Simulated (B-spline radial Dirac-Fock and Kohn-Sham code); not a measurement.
## Binding energies of Po⁷⁷⁺

System: Po⁷⁷⁺ in the configuration [He] 2s2 2p3; nuclear rms radius 5.5628 fm (A = 209).

Input file task.json (cfg lists n, l and occupation; rrms is the nuclear radius in fm):

```json
{"items": [{
  "Z": 84,
  "q": 77,
  "cfg": [[1, 0, 2], [2, 0, 2], [2, 1, 3]],
  "A": 209,
  "rrms": 5.5628,
  "do": ["binding"]
}]}
```

Launch: `python xray_run.py task.json out`

Method: Dirac-Fock ΔSCF + Breit + QED. Computed with an atomic code on a B-spline grid. Correlation and solid-state effects are left out. Energies are counted from the vacuum level.

All terms are in eV, carry their sign (relaxation lowers the binding energy) and add up to the binding energy; ⟨r⟩ is the mean radius of the orbital in the initial state.

```tsv
subshell	−ε (Koopmans)	relaxation	Breit	self-energy	vacuum polarisation	binding energy	⟨r⟩ (bohr)
K (1s)	102671.3	-16.19	-301.97	-240.71	52.97	102165.4	0.015
L1 (2s)	24933.8	-1.65	-35.00	-39.69	8.25	24865.7	0.063
L2,3 (2p)	22789.5	-1.97	-36.85	-3.88	0.18	22747.0	0.060
```

For the deepest level, K (1s), the Breit terms make up -0.296 % of the binding energy, QED -0.184 % and orbital relaxation -0.016 %.

Going to the tabulated ground configuration of the next ion removes an electron from L2,3 (2p), computed at 22747.0 eV. NIST lists 21860 ± 120 eV as the ionisation energy of this species (theoretical), -887.01 eV from the computed value. Where a p, d or f shell is open in either ion the computed value averages over both j values and all terms, while the table refers to the lowest levels; that difference holds spin-orbit splitting (largest in heavy or highly charged ions), term energies where several electrons share open shells, and correlation, and it can reach 10 % or more.
